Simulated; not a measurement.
Problem. Isoelectronic series with 53 electrons, all held in the configuration [Kr] 4d10 4f7, which need not be the ground one along the series. All-electron calculation, non-relativistic Kohn-Sham, PBE, spin-polarised, spherical densities, point nucleus; open shells are filled with parallel spins first (spin-orbit coupling, left out, can overturn this in heavy ions). Program: a radial shooting solver on a logarithmic mesh with Libxc functionals. Total energies (hartree) and screening constants sigma, defined by e = -(Z - sigma)^2 / (2 n^2) hartree (* marks an orbital that is empty in some or all of the ions):

ion,E (hartree),5s down*,5s up*,4f down*,4f up,4d down
Ir24+,-16562.0830,43.743,43.618,47.757,47.525,43.575
Pt25+,-17059.3840,43.666,43.545,47.664,47.434,43.510
Au26+,-17564.2712,43.594,43.475,47.575,47.346,43.448
Hg27+,-18076.7430,43.524,43.408,47.491,47.264,43.389
Tl28+,-18596.7980,43.458,43.343,47.410,47.185,43.332
Pb29+,-19124.4351,43.394,43.282,47.333,47.109,43.277
Bi30+,-19659.6530,43.333,43.223,47.260,47.037,43.224
At32+,-20752.8275,43.218,43.112,47.123,46.902,43.125
Rn33+,-21310.7822,43.165,43.060,47.058,46.839,43.079
Fr34+,-21876.3142,43.113,43.009,46.997,46.778,43.033
Ra35+,-22449.4225,43.063,42.961,46.937,46.720,42.990
Ac36+,-23030.1066,43.015,42.914,46.880,46.664,42.948
Th37+,-23618.3658,42.968,42.869,46.825,46.610,42.908
Pa38+,-24214.1995,42.924,42.826,46.773,46.558,42.869
U39+,-24817.6071,42.881,42.784,46.722,46.507,42.831
Np40+,-25428.5880,42.839,42.743,46.673,46.459,42.795
Pu41+,-26047.1418,42.799,42.704,46.625,46.412,42.759
Am42+,-26673.2680,42.760,42.666,46.580,46.367,42.725
Cm43+,-27306.9662,42.722,42.629,46.535,46.324,42.692
Bk44+,-27948.2360,42.686,42.594,46.493,46.282,42.660
Cf45+,-28597.0769,42.650,42.559,46.451,46.241,42.629
Es46+,-29253.4886,42.616,42.526,46.411,46.202,42.599

Estimate the row of Po31+.

Solution. E (hartree) -20202.4508; 5s down* 43.275; 5s up* 43.166; 4f down* 47.190; 4f up 46.968; 4d down 43.174.

Cost: 23 timed runs behind this needed 0.24 to 0.28 s of wall time each (median 0.25 s), on one thread (processor not recorded).
